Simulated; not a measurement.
A single point on CH6FNSSi, SMILES `N[SiH2]C(F)S`.

```yaml
crystal:
  periodic: [false, false, false]
  atoms:
    - {symbol: N, position_ang: [0.248925, 1.410973, 0.740389]}
    - {symbol: Si, position_ang: [-0.849920, 0.190936, 0.249423]}
    - {symbol: C, position_ang: [0.079445, -1.305635, -0.467693]}
    - {symbol: F, position_ang: [0.625046, -2.058977, 0.574792]}
    - {symbol: S, position_ang: [1.320544, -0.795551, -1.645487]}
    - {symbol: H, position_ang: [0.667675, 1.414583, 1.654877]}
    - {symbol: H, position_ang: [0.222503, 2.329452, 0.333115]}
    - {symbol: H, position_ang: [-1.711439, 0.743002, -0.824950]}
    - {symbol: H, position_ang: [-1.660256, -0.315302, 1.388797]}
    - {symbol: H, position_ang: [-0.596961, -1.965228, -1.021607]}
    - {symbol: H, position_ang: [1.719839, 0.294746, -0.961255]}
basis:
  gaussian: {orbitals: def2-QZVPP}
correlation: {method: mp2}
```

```sh
$ dft run in.yaml --threads 4 --pin off --events-out ev --progress --plain --max-ram 10444MiB
```

Output, abridged:

```
Functional definition: HF
2929 factors; integrals over basis functions are off by at most 1.1e-3 eV
mean field evaluation 1: about -23992.6529 eV, gradient 4.1e1 eV
mean field evaluation 2: about -23992.8223 eV, gradient 4.1e1 eV
mean field evaluation 4: about -23996.7724 eV, gradient 4.2e0 eV
mean field evaluation 8: about -23996.8495 eV, gradient 3.8e-1 eV
mean field -23996.85032453 eV, -881.8679837772 hartree, gradient 6.9e-6 eV, S^2 0.000000; 0 other end points of the search recorded, 0 dependent functions left out
13 core orbitals not correlated: weight in the atoms' cores, before any rotation towards them, 1.000 or more for the frozen orbitals, at most 0.000 for the correlated occupied ones
reference -23996.85032453 eV, -881.8679837772 hartree; 16, 16 occupied and 462, 462 virtual orbitals, 2929 factors
second order -27.58664781 eV of doubles, -0.00000000 eV of singles
Total energy: -24024.43697234 eV, -882.8817743852 hartree
```

Run time 13 s (4 threads of an Intel Xeon 6975P-C on a shared host); peak host memory 3.2 GiB.
